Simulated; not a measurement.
Reactions of C2H7ClFNOSi (`CN[Si](F)(Cl)OC`).

Calculated with an electronic-structure code (gas phase, PBE0-D4/def2-TZVP geometries, no zero-point term in ΔE). CCSD(T)/CBS adds triple-zeta CCSD(T) − MP2 to the extrapolated MP2 energy (def2 sets, frozen cores). This one scheme is used for every species. Open shells (•) are unrestricted, without spin–orbit coupling. For Ga outer-core shells are correlated without core-valence functions, which leaves a few kJ/mol of doubt a bond. Scalar relativity is left out up to krypton. One conformer a species, not always the lowest.

```tsv
reaction	CCSD(T)/CBS(def2) (eV)
`CN[Si](F)(Cl)OC` → `[CH2]` (triplet) + `CN[Si](O)(F)Cl`	?
`CN[Si](F)(Cl)OC` + `NB(O)F` → `COB(N)F` + `CO[Si](N)(F)Cl`	0.08
`CN[Si](F)(Cl)OC` + H₂O → `CN[Si](O)(F)Cl` + CH₃OH	?
`CN[Si](F)(Cl)OC` + H₂S → `CO[Si](F)(S)Cl` + CH₃NH₂	0.16
`CN[Si](F)(Cl)OC` + HCl → `CO[Si](F)(Cl)Cl` + CH₃NH₂	-0.22
`CN[Si](F)(Cl)OC` + `C[O][Ga]([OH])[O]C` → `C[O][Ga]([O]C)[O]C` + `CN[Si](O)(F)Cl`	?
`CN[Si](F)(Cl)OC` → `[CH2]` (triplet) + `CO[Si](N)(F)Cl`	4.08
`CN[Si](F)(Cl)OC` → `C[NH]`• + `CO[Si](F)Cl`•	4.94
`CN[Si](F)(Cl)OC` + NH₃ → `CO[Si](N)(F)Cl` + CH₃NH₂	0.03
`CN[Si](F)(Cl)OC` + `NC(O)O` → `CN[Si](O)(F)Cl` + `COC(N)O`	-0.08
```

Problem. Fill in the missing values. (Estimate.)

Solution. The calculation gave: `CN[Si](F)(Cl)OC` → `[CH2]` (triplet) + `CN[Si](O)(F)Cl`: +3.94 eV; `CN[Si](F)(Cl)OC` + H₂O → `CN[Si](O)(F)Cl` + CH₃OH: +0.05 eV; `CN[Si](F)(Cl)OC` + `C[O][Ga]([OH])[O]C` → `C[O][Ga]([O]C)[O]C` + `CN[Si](O)(F)Cl`: +0.08 eV.

Largest T1 diagnostic: 0.014, for `C[O][Ga]([OH])[O]C`.

Wall times of runs on species here (2 to 16 atoms): PBE0-D4/def2-TZVP relaxation (20 runs), 0.6 to 79 s each on 2 to 4 threads, plus one NVIDIA H100 GPU for 5 of the runs; PBE0-D4/def2-TZVP vibrational analysis (14 runs), 0.8 s to 2.9 min each on 2 to 4 threads, plus one NVIDIA H100 GPU for one of the runs. They ran on various AMD EPYC, Arm Neoverse and Intel Xeon processors (where recorded). Some hosts and some GPUs were shared, so the times are rough. The program was a development build.
